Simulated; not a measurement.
```yaml
crystal:
  periodic: [false, false, false]
  atoms:
    - {symbol: Ho, position_ang: [0.265554, 1.035806, 0.801521]}
    - {symbol: S, position_ang: [2.831738, 0.278957, 0.644414]}
    - {symbol: C, position_ang: [2.097801, -0.677748, -0.864210]}
    - {symbol: H, position_ang: [0.912173, -0.644841, -0.954275]}
    - {symbol: H, position_ang: [2.335251, -1.814247, -0.788545]}
    - {symbol: H, position_ang: [2.523158, -0.266201, -1.865102]}
    - {symbol: S, position_ang: [-0.432376, 3.475586, -0.006502]}
    - {symbol: C, position_ang: [-1.829937, 2.530363, -0.948165]}
    - {symbol: H, position_ang: [-1.801543, 1.355798, -0.809510]}
    - {symbol: H, position_ang: [-1.748358, 2.727337, -2.091480]}
    - {symbol: H, position_ang: [-2.879066, 2.867767, -0.577753]}
    - {symbol: S, position_ang: [-1.591173, -0.910532, 0.905861]}
    - {symbol: C, position_ang: [-0.361474, -2.267067, 1.537307]}
    - {symbol: H, position_ang: [0.718757, -1.856116, 1.721558]}
    - {symbol: H, position_ang: [-0.287947, -3.125645, 0.755946]}
    - {symbol: H, position_ang: [-0.752557, -2.709206, 2.538945]}
basis:
  gaussian: {orbitals: def2-TZVP, fitting: {mean_field: def2-universal-jkfit}, final_grid: {core_spheres: 8, valence_spheres: 7, degree: 23}}
magnetization: {spin_polarized: true, initial_magnetization: 6}
hamiltonian: {xc: {name: SPW92}}
scf: {omitted_lower_state_checks: [starts]}
```

```sh
$ dft run in.yaml --threads 4 --pin off --events-out ev --progress --plain --max-ram 6963MiB
```

Shortened log:

```
Functional definition: SPW92
basis functions trapped inside cores are left out: 1
1209 factors; integrals over basis functions are off by at most 8.3e0 eV
mean field evaluation 1: about -60901.8438 eV, gradient 4.9e2 eV
mean field evaluation 2: about -50140.2061 eV, gradient 2.5e3 eV
mean field evaluation 4: about -58427.1515 eV, gradient 1.3e3 eV
mean field evaluation 8: about -61408.2822 eV, gradient 1.9e1 eV
mean field evaluation 16: about -61413.6285 eV, gradient 5.8e-1 eV
mean field evaluation 32: about -61413.6305 eV, gradient 2.6e-6 eV
mean field -61413.63048839 eV, -2256.9092927943 hartree, gradient 2.6e-6 eV, S^2 12.006340; 0 other end points of the search recorded, 0 dependent functions left out
reference -61413.63056066 eV, -2256.9092954504 hartree; 60, 54 occupied and 290, 296 virtual orbitals, 1209 factors
Total energy: -61413.63056066 eV, -2256.9092954504 hartree
Checks for a lower state left out: starts
```

It took 35 s on 4 threads of Intel Xeon on a shared host, peak host memory 1 GiB.

In the def2 sets Ho takes a core potential; there is no spin–orbit coupling. With an open 4f shell the SCF may have ended on a state above the lowest.
